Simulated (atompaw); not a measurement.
**Plane-wave convergence, PAW (atompaw) potential for Co**

cobalt, PAW, made with atompaw 4.2.0.5 (PBE, scalar-relativistic). Core [Ne] 3s2, reference 3p6 3d7 4s2 4p0. Waves: 4s (bound): rc 2.55 bohr; 4s channel at 3.45 Ry: rc 2.55 bohr; 3p (bound): rc 1.20 bohr; 4p (bound, empty): rc 1.35 bohr; 3d (bound): rc 0.90 bohr; 3d channel at 0.65 Ry: rc 0.90 bohr; 4f channel at 0.4 Ry: rc 2.55 bohr; 4f channel at 2.2 Ry: rc 2.55 bohr. Local part: bessel scheme, radius 2.25 bohr. Core correction: smooth core density matched at 2.30 bohr. Augmentation charge: sinc compensation charge, radius 2.25 bohr; PAW radius 2.55 bohr; waves and projectors: custom rrkj gramschmidtortho.

The pseudo-atom Hamiltonian at the reference potential is diagonalised in spherical Bessel functions j_l(qr) that vanish at 20 bohr, with q² up to the cutoff. All-electron valence levels (Ry): 4s -0.4020, 3p -4.8242, 4p -0.0938, 3d -0.6030.

How do the lowest levels (Ry) of each channel move with the cutoff, and are there ghosts?

```json
{"cutoff (Ry)": "8", "s #1": "-0.4020", "s #2": "0.0037", "p #1": "-2.7926", "p #2": "-0.0254", "d #1": "0.0596", "d #2": "0.1394", "f #1": "0.1119", "f #2": "0.2369", "Σ f·Δε (mRy)": "16828.1"}
{"cutoff (Ry)": "15", "s #1": "-0.4021", "s #2": "0.0037", "p #1": "-4.1792", "p #2": "-0.0454", "d #1": "0.0591", "d #2": "0.1371", "f #1": "0.1119", "f #2": "0.2368", "Σ f·Δε (mRy)": "8504.9"}
{"cutoff (Ry)": "21", "s #1": "-0.4021", "s #2": "0.0037", "p #1": "-4.5111", "p #2": "-0.0515", "d #1": "0.0587", "d #2": "0.1348", "f #1": "0.1119", "f #2": "0.2368", "Σ f·Δε (mRy)": "6510.7"}
{"cutoff (Ry)": "35", "s #1": "-0.4021", "s #2": "0.0037", "p #1": "-4.7755", "p #2": "-0.0653", "d #1": "0.0569", "d #2": "0.1254", "f #1": "0.1119", "f #2": "0.2368", "Σ f·Δε (mRy)": "4911.2"}
{"cutoff (Ry)": "45", "s #1": "-0.4021", "s #2": "0.0037", "p #1": "-4.8144", "p #2": "-0.0779", "d #1": "0.0461", "d #2": "0.0928", "f #1": "0.1119", "f #2": "0.2368", "Σ f·Δε (mRy)": "4603.1"}
{"cutoff (Ry)": "60", "s #1": "-0.4021", "s #2": "0.0037", "p #1": "-4.8229", "p #2": "-0.0910", "d #1": "-0.2049", "d #2": "0.0636", "f #1": "0.1119", "f #2": "0.2368", "Σ f·Δε (mRy)": "2794.3"}
{"cutoff (Ry)": "90", "s #1": "-0.4021", "s #2": "0.0037", "p #1": "-4.8238", "p #2": "-0.0936", "d #1": "-0.5484", "d #2": "0.0619", "f #1": "0.1119", "f #2": "0.2368", "Σ f·Δε (mRy)": "385.1"}
{"cutoff (Ry)": "110", "s #1": "-0.4021", "s #2": "0.0037", "p #1": "-4.8241", "p #2": "-0.0938", "d #1": "-0.5932", "d #2": "0.0618", "f #1": "0.1119", "f #2": "0.2368", "Σ f·Δε (mRy)": "69.9"}
{"cutoff (Ry)": "160", "s #1": "-0.4021", "s #2": "0.0037", "p #1": "-4.8242", "p #2": "-0.0938", "d #1": "-0.6019", "d #2": "0.0618", "f #1": "0.1119", "f #2": "0.2368", "Σ f·Δε (mRy)": "8.3"}
{"cutoff (Ry)": "200", "s #1": "-0.4021", "s #2": "0.0037", "p #1": "-4.8242", "p #2": "-0.0938", "d #1": "-0.6027", "d #2": "0.0618", "f #1": "0.1119", "f #2": "0.2368", "Σ f·Δε (mRy)": "2.4"}
{"cutoff (Ry)": "300", "s #1": "-0.4021", "s #2": "0.0037", "p #1": "-4.8242", "p #2": "-0.0938", "d #1": "-0.6030", "d #2": "0.0618", "f #1": "0.1119", "f #2": "0.2368", "Σ f·Δε (mRy)": "0.4"}
{"cutoff (Ry)": "400", "s #1": "-0.4021", "s #2": "0.0037", "p #1": "-4.8242", "p #2": "-0.0938", "d #1": "-0.6031", "d #2": "0.0618", "f #1": "0.1119", "f #2": "0.2368", "Σ f·Δε (mRy)": "0.0"}
```

Result: no extra level below or beside the all-electron valence levels (s, p, d, f tested); 10 mRy is reached at 140 Ry and 1 mRy at 230 Ry.

Time and hardware: the atompaw run behind this needed 9 s of wall time on one thread (processor not recorded).
